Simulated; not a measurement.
Relaxation of In2F4 (start arrangement: two intended bridges, folded). Method: B3LYP (VWN5)-D3(BJ)/def2-TZVP with def2 ECPs, restricted as run.

Input:
```yaml
crystal:
  periodic: [false, false, false]
  atoms:
    - { symbol: In, position_ang: [-0.199, -0.2608, -1.42] }
    - { symbol: In, position_ang: [-0.199, -0.2608, 1.42] }
    - { symbol: F, position_ang: [-0.199, -0.2608, -3.41] }
    - { symbol: F, position_ang: [-0.199, -0.2608, 3.41] }
    - { symbol: F, position_ang: [1.4143, -0.2608, 0.0] }
    - { symbol: F, position_ang: [-0.6184, 1.3041, 0.0] }
basis:
  gaussian: { orbitals: def2-TZVP }
hamiltonian:
  xc: b3lyp5
  dispersion: d3bj
magnetization:
  spin_polarized: false
relax:
  f_tol: 0.004
  max_steps: 150
  escape_saddle: false
```

Output:

```
[...]
integrals: 0.17 GiB planned
1554 factors; their error is unknown
mean field: 1.50 GiB planned
mean field evaluation 1: about -21207.8235 eV, gradient 8.6e1 eV
mean field evaluation 2: about -21135.9679 eV, gradient 2.3e2 eV
mean field evaluation 4: about -21218.7343 eV, gradient 2.0e1 eV
mean field evaluation 8: about -21219.4054 eV, gradient 2.4e-1 eV
mean field evaluation 16: about -21219.4055 eV, gradient 1.4e-4 eV
mean field -21219.40548848 eV, -779.7987686720 hartree, gradient 1.5e-5 eV, S^2 0.000000; 0 other end points of the search recorded, 0 dependent functions left out
the calculation of the forces begins
reference -21219.40578998 eV, -779.7987797518 hartree; 39, 39 occupied and 185, 185 virtual orbitals, 1554 factors
relax step   1: F+E_penalty+E_count = -21219.61856529 eV  Δ(F+E_penalty+E_count) = +0.000e0 eV  max|allowed force component| = 9.649e-1 eV/Å  Δτ_max = 0.0000 Å  (34 SCF iters, accepted)
these checks for a lower state are left out or cut short: starts, cluster_reference, orbital_swaps, neighbouring_geometries, increment
integrals: 0.17 GiB planned
1554 factors; their error is unknown
mean field: 1.51 GiB planned
mean field -21219.61123115 eV, -779.8063295757 hartree, gradient 1.0e-5 eV, S^2 0.000000; 0 other end points of the search recorded, 0 dependent functions left out
the calculation of the forces begins
reference -21219.61153738 eV, -779.8063408296 hartree; 39, 39 occupied and 185, 185 virtual orbitals, 1554 factors
relax step   2: F+E_penalty+E_count = -21219.82888749 eV  Δ(F+E_penalty+E_count) = -2.103e-1 eV  max|allowed force component| = 1.823e0 eV/Å  Δτ_max = 0.1950 Å  (40 SCF iters, accepted)
these checks for a lower state are left out or cut short: starts, cluster_reference, orbital_swaps, neighbouring_geometries, increment
integrals: 0.17 GiB planned
1554 factors; their error is unknown
mean field: 1.51 GiB planned
mean field evaluation 32: about -21219.7029 eV, gradient 5.4e-4 eV
mean field -21219.70292887 eV, -779.8096994047 hartree, gradient 1.6e-5 eV, S^2 0.000000; 0 other end points of the search recorded, 0 dependent functions left out
the calculation of the forces begins
reference -21219.70323229 eV, -779.8097105551 hartree; 39, 39 occupied and 185, 185 virtual orbitals, 1554 factors
relax step   3: F+E_penalty+E_count = -21219.91983485 eV  Δ(F+E_penalty+E_count) = -9.095e-2 eV  max|allowed force component| = 1.650e-1 eV/Å  Δτ_max = 0.0605 Å  (35 SCF iters, accepted)
these checks for a lower state are left out or cut short: starts, cluster_reference, orbital_swaps, neighbouring_geometries, increment
integrals: 0.17 GiB planned
1554 factors; their error is unknown
mean field: 1.51 GiB planned
mean field -21219.71557134 eV, -779.8101640069 hartree, gradient 1.2e-5 eV, S^2 0.000000; 0 other end points of the search recorded, 0 dependent functions left out
the calculation of the forces begins
reference -21219.71587436 eV, -779.8101751428 hartree; 39, 39 occupied and 185, 185 virtual orbitals, 1554 factors
relax step   4: F+E_penalty+E_count = -21219.93277159 eV  Δ(F+E_penalty+E_count) = -1.294e-2 eV  max|allowed force component| = 4.783e-2 eV/Å  Δτ_max = 0.0632 Å  (34 SCF iters, accepted)
these checks for a lower state are left out or cut short: starts, cluster_reference, orbital_swaps, neighbouring_geometries, increment
integrals: 0.17 GiB planned
1554 factors; their error is unknown
mean field: 1.51 GiB planned
mean field -21219.71559116 eV, -779.8101647353 hartree, gradient 1.2e-5 eV, S^2 0.000000; 0 other end points of the search recorded, 0 dependent functions left out
the calculation of the forces begins
reference -21219.71589375 eV, -779.8101758553 hartree; 39, 39 occupied and 185, 185 virtual orbitals, 1554 factors
relax step   5: F+E_penalty+E_count = -21219.93368877 eV  Δ(F+E_penalty+E_count) = -9.172e-4 eV  max|allowed force component| = 1.567e-1 eV/Å  Δτ_max = 0.1180 Å  (35 SCF iters, accepted)
these checks for a lower state are left out or cut short: starts, cluster_reference, orbital_swaps, neighbouring_geometries, increment
integrals: 0.17 GiB planned
1554 factors; their error is unknown
mean field: 1.51 GiB planned
mean field -21219.71981511 eV, -779.8103199628 hartree, gradient 1.1e-5 eV, S^2 0.000000; 0 other end points of the search recorded, 0 dependent functions left out
the calculation of the forces begins
reference -21219.72011799 eV, -779.8103310932 hartree; 39, 39 occupied and 185, 185 virtual orbitals, 1554 factors
relax step   6: F+E_penalty+E_count = -21219.93783176 eV  Δ(F+E_penalty+E_count) = -4.143e-3 eV  max|allowed force component| = 2.819e-2 eV/Å  Δτ_max = 0.0333 Å  (36 SCF iters, accepted)
these checks for a lower state are left out or cut short: starts, cluster_reference, orbital_swaps, neighbouring_geometries, increment
integrals: 0.17 GiB planned
1554 factors; their error is unknown
mean field: 1.51 GiB planned
mean field evaluation 64: about -21219.7206 eV, gradient 6.1e-5 eV
mean field -21219.72063797 eV, -779.8103502020 hartree, gradient 1.1e-5 eV, S^2 0.000000; 0 other end points of the search recorded, 0 dependent functions left out
the calculation of the forces begins
reference -21219.72094079 eV, -779.8103613305 hartree; 39, 39 occupied and 185, 185 virtual orbitals, 1554 factors
relax step   7: F+E_penalty+E_count = -21219.93839844 eV  Δ(F+E_penalty+E_count) = -5.667e-4 eV  max|allowed force component| = 2.908e-3 eV/Å  Δτ_max = 0.0139 Å  (37 SCF iters, accepted)
integrals: 0.17 GiB planned
1554 factors; their error is unknown
mean field: 1.51 GiB planned
mean field -21219.72063797 eV, -779.8103502020 hartree, gradient 3.0e-5 eV, S^2 0.000000; 1 other end points of the search recorded, 0 dependent functions left out
the calculation of the forces begins
reference -21219.72094079 eV, -779.8103613305 hartree; 39, 39 occupied and 185, 185 virtual orbitals, 1554 factors
Total energy: -21219.93870126 eV, -779.8183638803 hartree
Atom 0 at    -0.295930    -0.385280    -1.328085 Å, force    -0.000358    -0.000454    -0.002046 eV/Å
Atom 1 at    -0.295930    -0.385280     1.328085 Å, force    -0.000358    -0.000454     0.002046 eV/Å
Atom 2 at    -0.043649    -0.056756    -3.219630 Å, force    -0.000160    -0.000214    -0.001077 eV/Å
Atom 3 at    -0.043649    -0.056756     3.219630 Å, force    -0.000160    -0.000214     0.001077 eV/Å
Atom 4 at     1.447593    -0.408960     0.000000 Å, force     0.002908    -0.001163     0.000000 eV/Å
Atom 5 at    -0.768536     1.293133     0.000000 Å, force    -0.001872     0.002499    -0.000000 eV/Å
Dipole moment:    -0.508465    -0.662062     0.000000 e Å
```

Vibrations at the relaxed geometry, end of the output:

```
the calculation of the forces begins
reference -21219.72090611 eV, -779.8103600562 hartree; 39, 39 occupied and 185, 185 virtual orbitals, 1554 factors
WARN: phonons: modes at or below zero, which the zero-point energy, F, S and C_V leave out: 1, the lowest at -34.82 cm⁻¹ …
Total energy: -21219.93870130 eV, -779.8183638816 hartree
Atom 0 at    -0.295930    -0.385280    -1.328086 Å, force    -0.000364    -0.000448    -0.002047 eV/Å
Atom 1 at    -0.295930    -0.385280     1.328086 Å, force    -0.000364    -0.000448     0.002047 eV/Å
Atom 2 at    -0.043649    -0.056756    -3.219630 Å, force    -0.000152    -0.000221    -0.001077 eV/Å
Atom 3 at    -0.043649    -0.056756     3.219630 Å, force    -0.000152    -0.000221     0.001077 eV/Å
Atom 4 at     1.447593    -0.408960     0.000000 Å, force     0.002907    -0.001160    -0.000000 eV/Å
Atom 5 at    -0.768536     1.293133     0.000000 Å, force    -0.001874     0.002498    -0.000000 eV/Å
Dipole moment:    -0.508465    -0.662062     0.000000 e Å
Vibrations: -34.82 79.57 83.93 104.72 159.59 173.52 175.29 186.12 410.30 427.36 590.52 607.61 cm⁻¹, zero-point energy 0.185884 eV
```

Outcome: the network of the start is kept, and the end is three-dimensional, 7 bonds (2 F with 1 neighbour, 2 F with 2 neighbours, 2 In with 4 neighbours); not proven a minimum (small imaginary modes left: 35i cm⁻¹). Spin–orbit coupling is left out, which matters for heavy atoms. Another start of this set ends 7.40 kcal/mol lower at this level (three-dimensional, 5 bonds (4 F with 1 neighbour, 1 In with 2 neighbours, 1 In with 4 neighbours); Cs). Bonds are judged by distance (1.2 times the sum of covalent radii, 1.32 for bridging hydrogen, 1.5 where pieces are held stiffly; atoms across a flat four-ring of two O, N, S or halogen bridges, and doubly bridged s-block atoms, are not joined).
